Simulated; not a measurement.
A set of 12 reactions (ligand exchange), with CCSD(T)/CBS values in kJ/mol:

```json
{"reaction": "`BC1O[AsH][SiH2]1` + `N=C(F)S` → `B/N=C(/F)S` + `C1O[AsH][SiH2]1`", "ΔE": "-87.4"}
{"reaction": "`B[CH2][AlH][GeH3]` + `C[NH][InH2]` → `C[N]([GeH3])[InH2]` + `B[CH2][AlH2]`", "ΔE": "19.0"}
{"reaction": "`N=C([SiH3])[SiH2]N` + H₂S → `N[SiH2]S` + `N=C[SiH3]`", "ΔE": "-67.2"}
{"reaction": "`[CH3][Zn][O]C=N` + `C#CO` → `C#C[O][Zn][CH3]` + `N=CO`", "ΔE": "-36.8"}
{"reaction": "`NB[Se][SiH3]` + `N=CO` → `NB/N=C/O` + `[SiH3][SeH]`", "ΔE": "-4.6"}
{"reaction": "`[OH][Al]([OH])[Br]` + HCl → `[OH][Al]([OH])[Cl]` + HBr", "ΔE": "1.0"}
{"reaction": "`C[SiH2]N[SiH](O)O` + `BN[SiH](C)C` → `BN([SiH2]C)[SiH](C)C` + `N[SiH](O)O`", "ΔE": "8.9"}
{"reaction": "`O[SiH2]N[SiH2][SiH3]` + CH₃OH → `CO[SiH3]` + `O[SiH2]N[SiH3]`", "ΔE": "-87.3"}
{"reaction": "`CN([SiH2]O)[SiH2]Cl` + `N[Si](Cl)(Cl)Cl` → `Cl[SiH2]N[Si](Cl)(Cl)Cl` + `CN[SiH2]O`", "ΔE": "-0.3"}
{"reaction": "`[CH3][AlH][SnH3]` + HBr → `[Br][SnH3]` + `[CH3][AlH2]`", "ΔE": "-57.6"}
{"reaction": "`[SiH3][Si@H]1O[C@@H]1Br` + `[OH][In]([SH])[Br]` → `[SiH3][O][In]([SH])[Br]` + `BrC1O[SiH2]1`", "ΔE": "-97.3"}
{"reaction": "`[OH][GeH2][SiH2][SiH3]` + `CBO` → `CBO[SiH2][SiH3]` + `[OH][GeH3]`", "ΔE": "-51.2"}
```

Computed with an electronic-structure code on PBE0-D4/def2-TZVP structures; ΔE is electronic, products minus reactants. CCSD(T)/CBS adds triple-zeta CCSD(T) − MP2 to the extrapolated MP2 energy (def2 sets, frozen cores). This one scheme is used for every species. Double bonds are as drawn, so ΔE can hold a change between cis and trans. DFT in def2-TZVPP. B3LYP here is the variant with VWN-RPA as its local correlation; programs differ in this. def2 core potentials past Kr. For As, Br, Ge, In, Se, Sn outer-core shells are correlated without core-valence functions, which leaves a few kJ/mol of doubt a bond. Scalar relativity is left out up to krypton. Each species was taken in one conformer, which may not be the lowest.

**Question.** Give the mean, mean absolute and largest difference (level minus CCSD(T)/CBS, kJ/mol) for: PBE-D4, B3LYP-D4, ωB97X-V, ωB97M-V, B2PLYP, PBE0, B3LYP, HF/def2-TZVPP, MP2/def2-TZVPP, CCSD/def2-TZVPP, CCSD(T)/def2-TZVPP, SCS-MP2/def2-QZVPP, MP2/CBS(def2), CCSD/CBS(def2). (Estimate.)

**Answer.** The calculation gave: 
```json
{"level": "PBE-D4", "mean": "9.2", "mean absolute": "9.7", "largest": "32.6"}
{"level": "B3LYP-D4", "mean": "-1.1", "mean absolute": "3.7", "largest": "-12.0"}
{"level": "ωB97X-V", "mean": "-0.9", "mean absolute": "2.7", "largest": "-5.8"}
{"level": "ωB97M-V", "mean": "-1.3", "mean absolute": "2.4", "largest": "-7.3"}
{"level": "B2PLYP", "mean": "-3.1", "mean absolute": "4.6", "largest": "-11.7"}
{"level": "PBE0", "mean": "5.3", "mean absolute": "8.4", "largest": "21.1"}
{"level": "B3LYP", "mean": "-2.1", "mean absolute": "7.1", "largest": "-17.7"}
{"level": "HF/def2-TZVPP", "mean": "-13.6", "mean absolute": "15.8", "largest": "-29.5"}
{"level": "MP2/def2-TZVPP", "mean": "-3.0", "mean absolute": "3.4", "largest": "-10.7"}
{"level": "CCSD/def2-TZVPP", "mean": "-1.4", "mean absolute": "2.6", "largest": "-4.8"}
{"level": "CCSD(T)/def2-TZVPP", "mean": "0.3", "mean absolute": "1.4", "largest": "5.9"}
{"level": "SCS-MP2/def2-QZVPP", "mean": "-5.8", "mean absolute": "5.9", "largest": "-14.5"}
{"level": "MP2/CBS(def2)", "mean": "-3.2", "mean absolute": "3.9", "largest": "-8.6"}
{"level": "CCSD/CBS(def2)", "mean": "-1.7", "mean absolute": "2.3", "largest": "-4.3"}
```

The largest T1 diagnostic in the set is 0.016, for `C[NH][InH2]` (customary mark 0.02).

CCSD(T)/CBS is a level of theory with its own doubt, and the functionals carry their triple-zeta basis error, so these figures describe this set and don't rank the functionals.

Wall-clock times of runs on species here (2 to 21 atoms): PBE-D4/def2-TZVPP single point (46 runs), 0.2 to 14 s each on 2 to 4 threads, plus one NVIDIA H100 GPU for 6 of the runs; B3LYP-D4/def2-TZVPP single point (46 runs), 0.25 to 12 s each on 2 to 4 threads, plus one NVIDIA H100 GPU for 6 of the runs; wB97X-V/def2-TZVPP single point (46 runs), 0.45 to 18 s each on 2 to 4 threads, plus one NVIDIA H100 GPU for 6 of the runs; CCSD(T)/def2-QZVPP single point (12 runs), 0.95 s to 9.2 min each on 2 to 4 threads, plus one NVIDIA H100 GPU for 4 of the runs; CCSD(T)/def2-TZVPP single point (44 runs), 0.25 s to 18 min each on 2 to 4 threads, plus one NVIDIA H100 GPU for 10 of the runs; PBE0-D4/def2-TZVP vibrational analysis (33 runs), 1.5 s to 5.3 min each on 2 to 4 threads, plus one NVIDIA H100 GPU for 2 of the runs. They ran on various AMD EPYC, Arm Neoverse and Intel Xeon processors (where recorded). Some hosts and some GPUs were shared, so the times are rough. The program was a development build.
